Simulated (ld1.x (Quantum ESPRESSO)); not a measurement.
radium (Ra), TM: configuration errors across variants

Ra (Z = 88), norm-conserving Troullier–Martins (Kleinman–Bylander form), made with ld1.x (Quantum ESPRESSO) 7.5 (PBE, scalar-relativistic). Core [Xe] 4f14 5d10 6s2, reference 6p6 6d0 7s1.5 7p0 (charge +0.5). Waves: 7s (bound): rc 3.75 bohr; 6p (bound): rc 3.00 bohr; 6d (bound, empty): rc 3.95 bohr. Local part: the d channel. Core correction: Bessel-smoothed model core, default radius (core density twice the valence density).

All-electron excitation energies from the reference (eV): (1) 6p6 6d0 7s2 7p0 -2.169; (2) 6p6 6d0 7s1 7p0 3.276; (3) 6p6 6d0 7s0 7p0 13.424; (4) 6p6 6d0.5 7s1.5 7p0 -1.182; (5) 6p6 6d0 7s0 7p2 2.641; (6) 6p6 6d0 7s0 7p1 6.335.

Tests that are not counted but printed errors over 1 eV. “base”: 6p5 6d0 7s2 7p0 (solver errors, printed error -212 eV). “wave 7s (bound): rc 3.75 bohr becomes 7s (bound): rc 2.38 bohr”: 6p6 6d0 7s2 7p0 (solver errors, printed error -343 eV); 6p5 6d0 7s2 7p0 (solver errors, printed error -214 eV); 2 more. “wave 7s (bound): rc 3.75 bohr becomes 7s (bound): rc 2.96 bohr”: 6p6 6d0 7s2 7p0 (solver errors, printed error -382 eV). “wave 7s (bound): rc 3.75 bohr becomes 7s (bound): rc 3.46 bohr”: 6p5 6d0 7s2 7p0 (solver errors, printed error -212 eV). “wave 7s (bound): rc 3.75 bohr becomes 7s (bound): rc 4.06 bohr”: 6p5 6d0 7s2 7p0 (solver errors, printed error -281 eV).

A true bound ghost makes a file unfit for plane-wave use even where its test errors are small: the radial tests pick states by their node count and pass the ghost by. Where a test does run into it, the solver fails or the error is huge.

Errors AE − PS in meV (a dash: test not solved or not reliable):

| change | (1) | (2) | (3) | (4) | (5) | (6) | bound ghosts |
| --- | --- | --- | --- | --- | --- | --- | --- |
| base | -4.1 | -3.0 | -3.8 | -9.3 | +67 | +55 | s |
| wave 7s (bound): rc 3.75 bohr becomes 7s (bound): rc 2.38 bohr | – | – | -89 | – | +1.0 | -17 | s |
| wave 7s (bound): rc 3.75 bohr becomes 7s (bound): rc 2.96 bohr | – | -11 | -6.2 | – | +73 | +58 | s |
| wave 7s (bound): rc 3.75 bohr becomes 7s (bound): rc 3.46 bohr | -6.3 | -3.9 | -4.8 | -13 | +67 | +54 | s |
| wave 7s (bound): rc 3.75 bohr becomes 7s (bound): rc 4.06 bohr | -3.7 | -2.9 | -3.3 | -8.8 | +67 | +55 | s |
| wave 7s (bound): rc 3.75 bohr becomes 7s (bound): rc 4.68 bohr | -7.0 | -4.5 | -14 | -13 | +61 | +48 | s |
| wave 7s (bound): rc 3.75 bohr becomes 7s (bound): rc 5.68 bohr | – | -13 | -83 | – | +25 | +3.0 | s |

(1) Give the same row for: wave 7s (bound): rc 3.75 bohr becomes 7s (bound): rc 5.18 bohr.

## Answers

(1) –, -7.7, -39, –, +48, +31; bound ghosts: s. Not counted: 6p5 6d0 7s2 7p0 (solver errors, printed error -224 eV); 6p6 6d0 7s2 7p0 (pseudo-atom not self-consistent, printed error +3.7 eV); 1 more.

Timing: 8 timed runs behind this took 2 to 3.1 s of wall time each (median 2.5 s), on one thread (processor not recorded).
